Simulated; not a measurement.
# Isomers

Structures of C2H4BN, closed shell, relaxed at PBE0-D4/def2-TZVP (vibrations not checked; lower isomers may exist, and structures with a doubtful reference or unclear bonds are left out). Computed with an electronic-structure code (basis: def2-TZVPP); correlated methods freeze the cores. B3LYP uses VWN-RPA correlation.

Q: Rank them by CCSD(T) energy, lowest first, and give each one's height above the lowest. Links in brackets join atoms within 1.22 times the sum of their covalent radii (1.1 for two metals). (An estimate is asked for; the value comes from the calculation.)
A.
C₂H₄BN ([CH3][BH][C][N])
```
8
angstrom
B 0.2107 0.2767 -0.5669
C 1.6405 -0.2150 -0.3027
N 2.7136 -0.5883 -0.1042
C -0.9432 -0.0723 0.3990
H 0.0576 0.9782 -1.5201
H -1.0092 0.7928 1.0806
H -0.7766 -0.9500 1.0235
H -1.9149 -0.1280 -0.0948
```
B.
C₂H₄BN ([NH2][B]1[CH][CH]1)
```
8
angstrom
B -0.0795 0.1334 -0.0484
N -0.7604 1.2748 -0.4624
C 1.0946 -0.5722 0.5142
C 0.0376 -1.3259 0.1743
H -1.6907 1.2481 -0.8379
H -0.3629 2.1949 -0.4110
H 2.0814 -0.7185 0.9335
H -0.2378 -2.3724 0.1878
```
C.
C₂H₄BN ([CH]1[BH]2[NH][CH]12)
```
8
angstrom
B -0.8728 0.4039 -0.1017
C 0.3853 0.9365 0.5486
C 0.6926 -0.3537 0.2498
N -0.5602 -1.0218 0.2300
H -1.6121 0.7939 -0.9508
H 1.0247 1.7989 0.6134
H 1.6106 -0.8264 -0.0997
H -0.6681 -1.7312 -0.4895
```
D.
C₂H₄BN ([BH2][CH2][C][N])
```
8
angstrom
B 0.1474 -0.9716 -0.6758
C -0.8669 1.0174 0.6024
C 0.3257 0.2674 0.2669
N -1.8236 1.6012 0.8587
H 1.0655 0.9369 -0.1939
H 0.8184 -0.0749 1.1876
H -0.9155 -1.2909 -1.1088
H 1.1283 -1.5946 -0.9513
```

A: The calculation gives: A (0.0 kJ/mol), B (20.7 kJ/mol), D (69.7 kJ/mol), C (110.6 kJ/mol). Heights count from the lowest.

Q: Do PBE-D4, r2SCAN-D4, PBE0-D4, B3LYP-D4, wB97M-V, HF, MP2 give the same order? (Judge from chemistry; the calculation decides.)

A: By the calculation: Lowest first: PBE-D4 B < A < D < C; r2SCAN-D4 B < A < D < C; PBE0-D4 B < A < D < C; wB97M-V B < A < D < C. The others agree with CCSD(T).

T1 diagnostic: at most 0.014.

For scale, one of the runs: CCSD(T)/def2-TZVPP, 180 basis functions, launched by `dft run in.yaml --threads 2 --pin off --events-out ev --progress --plain --max-ram 4352MiB`. The run took 39 s on 2 CPU threads of an Arm Neoverse V1 (shared host), with 1.8 GiB of host memory at its peak.
